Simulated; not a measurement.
Start from `C=C[SiH](O)O` and change one atom or group to get `O[SiH](O)S[SiH3]`.

PBE0-D4/def2-TZVP geometries, multiplicity 1. Each molecule was computed in one conformer, which needn't be the lowest.

```
                                        property  `C=C[SiH](O)O`
              HOMO energy (PBE0/def2-TZVPP) / eV           -8.04
           HOMO energy (ωB97M-V/def2-TZVPP) / eV          -10.31
               LUMO energy (PBE/def2-TZVPP) / eV           -1.56
         HOMO–LUMO gap (ωB97M-V/def2-TZVPP) / eV           11.76
size of the dipole moment (B3LYP/def2-TZVPP) / D            0.95
  zero-point energy (PBE0-D4/def2-TZVP) / kJ/mol           210.9
```

(1) Give the same properties after the change, and the shifts. (An estimate is asked.)

## Answers

(1) The calculation gave: 
```csv
property,`O[SiH](O)S[SiH3]`,shift
HOMO energy (PBE0/def2-TZVPP) / eV,-7.64,0.40
HOMO energy (ωB97M-V/def2-TZVPP) / eV,-9.81,0.50
LUMO energy (PBE/def2-TZVPP) / eV,-0.86,0.70
HOMO–LUMO gap (ωB97M-V/def2-TZVPP) / eV,11.44,-0.32
size of the dipole moment (B3LYP/def2-TZVPP) / D,0.94,-0.01
zero-point energy (PBE0-D4/def2-TZVP) / kJ/mol,171.1,-39.8
```

With PBE0 the HOMO rises by 0.40 eV and the LUMO rises by 0.57 eV, so the gap widens by about 0.17 eV. PBE moves the HOMO by 0.47 eV and ωB97M-V by 0.50 eV. Dipoles are sizes alone; their direction can turn.

B3LYP here is the variant with VWN-RPA as its local correlation; programs differ in this.

Positive LUMOs are unbound, so they and the gaps depend on the basis.

Wall times of runs on species here (11 atoms): PBE0-D4/def2-TZVPP single point (2 runs), 2.5 to 4 s each; B97M-V/def2-TZVPP single point (2 runs), 7.5 to 10 s each; wB97M-V/def2-TZVPP single point (2 runs), 9.5 to 14 s each; PBE0-D4/def2-TZVP relaxation (2 runs), 29 to 57 s each; PBE0-D4/def2-TZVP vibrational analysis (2 runs), 2.1 to 2.9 min each. They ran on 4 threads of Arm Neoverse V2 (where recorded). Some hosts were shared, so the times are rough. The program was a development build.
